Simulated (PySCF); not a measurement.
From one molecule to another.

First species: C₃H₉NSi.
SMILES: `C=CCN[SiH3]`

Second species: C4H5Cl2NO.
Atom-mapped SMILES: `[CH3:1][NH:2][C:3](=[O:4])/[C:5]([Cl:6])=[CH:7]\[Cl:8]` (hydrogens: H9, H10, H11 on C1; H12 on N2; H13 on C7)

Structure used (GFN2-xTB), in Å, numbered top down from 1:
```
atom  x, y, z in Å
C1     2.3063    0.0988   -0.0614
N2     0.9753   -0.3826    0.2043
C3    -0.1206    0.2849   -0.2025
O4    -0.0844    1.3317   -0.8161
C5    -1.4223   -0.3585    0.1624
Cl6   -1.3765   -1.9291    0.8972
C7    -2.6327    0.1739   -0.0345
Cl8   -2.9087    1.6949   -0.7286
H9     2.2145    1.0246   -0.6270
H10    2.8382    0.2956    0.8711
H11    2.8678   -0.6307   -0.6471
H12    0.8697   -1.2494    0.7095
H13   -3.5311   -0.3537    0.2549
```

Levels: wB97X-D/def2-SVPD for dipole moment, HOMO energy, LUMO energy, HOMO–LUMO gap, static isotropic polarisability and electronic spatial extent ⟨r²⟩ about the centre of nuclear charge; TDDFT wB97X-D/def2-SVPD for lowest singlet excitation; TDA wB97X-D/def2-SVPD for lowest triplet excitation (Tamm–Dancoff); GFN2-xTB for rotational constant A and rotational constant C. Geometries: GFN2-xTB. Each species is one conformer at its optimised geometry, gas phase, non-relativistic unless stated; the electronic structure was computed with PySCF and density fitting.

Dipoles, sizes and rotational constants follow the conformer. The torsions of the flexible species, by atom-mapped SMILES:
- `[CH2:1]=[CH:2][CH2:3][NH:4][SiH3:5]`: C1–C2–C3–N4 -127°, C2–C3–N4–Si5 -150°
- `[CH3:1][NH:2][C:3](=[O:4])/[C:5]([Cl:6])=[CH:7]\[Cl:8]`: C1–N2–C3–O4 0°, N2–C3–C5–Cl6 -6°

| property | column X | column Y |
| --- | --- | --- |
| dipole moment | 0.79 D | 3.17 D |
| HOMO energy | -8.71 eV | -9.33 eV |
| LUMO energy | 1.79 eV | 0.12 eV |
| HOMO–LUMO gap | 10.50 eV | 9.45 eV |
| lowest singlet excitation | 6.01 eV | 4.56 eV |
| lowest triplet excitation (Tamm–Dancoff) | 4.64 eV | 3.51 eV |
| static isotropic polarisability | 73.4 au | 89.5 au |
| electronic spatial extent ⟨r²⟩ about the centre of nuclear charge | 850 bohr² | 1552 bohr² |
| rotational constant A | 20.021 GHz | 1.768 GHz |
| rotational constant C | 1.445 GHz | 0.673 GHz |

Problem. Which column belongs to which species?

Solution. Column X is the first species and column Y the second. The first has 14 atoms and 48 electrons, the second 13 and 78.

Problem. How does each property change from the first species to the second?

Solution. dipole moment +2.38 D; HOMO energy -0.62 eV; LUMO energy -1.67 eV; HOMO–LUMO gap -1.05 eV; lowest singlet excitation -1.45 eV; lowest triplet excitation (Tamm–Dancoff) -1.13 eV; static isotropic polarisability +16.1 au; electronic spatial extent ⟨r²⟩ about the centre of nuclear charge +702 bohr²; rotational constant A -18.253 GHz; rotational constant C -0.772 GHz.

On the first: The vertical singlet–triplet gap S1 − T1 is 1.37 eV (TDDFT singlet less Tamm–Dancoff triplet; S1: HOMO→LUMO, weight 0.88; T1: HOMO−1→LUMO, weight 0.50). A dipole of 0.79 D is allowed in C1, and pure rotational transitions are dipole-allowed.

On the second: No computed singlet falls in the visible range (750 to 380 nm, 1.65 to 3.26 eV); S1 lies 1.30 eV above its blue end. The dipole matches unit charges of opposite sign 0.66 Å apart (1 e·Å = 4.8032 D).

Of two timed runs behind this (TDDFT wB97X-D/def2-SVPD; inputs of 13 to 14 atoms), the shorter took 41 s of wall time and the longer 57 s, on one thread of Arm Neoverse N1 or Arm Neoverse V1. The hosts were shared with other jobs.
